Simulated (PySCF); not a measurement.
Donors bound to Ga(F)3. All species are isolated molecules in the gas phase. One relaxed conformer stands for each flexible species; it need not be the lowest. Strings in code marks are SMILES.

All values below come from PySCF with PBE-D3(BJ)/def2-TZVP // PBE-D3(BJ)/def2-SVP. All candidates: neutral, multiplicity 1. Excitations are Tamm–Dancoff values on a coarser integration grid. The basis has no diffuse functions, so Rydberg states are missing or too high.

```yaml
S1 excitation (TDA): 4.49 eV
LUMO: -3.45 eV
T1 excitation (TDA): 4.15 eV
```

**Question.** Identify which member has these values.
(A) [Ga(F)3(CH3OH)]
(B) `[F][Ga]([F])[F]`
(C) [Ga(F)3(pyridine)]
(D) [Ga(F)3(CH3CN)]

**Answer.** C, [Ga(F)3(pyridine)]. The others give `[F][Ga]([F])[F]`: 6.19 eV, -3.58 eV, 5.86 eV; [Ga(F)3(CH3CN)]: 5.48 eV, -2.52 eV, 5.46 eV; [Ga(F)3(CH3OH)]: 6.69 eV, -2.01 eV, 6.41 eV
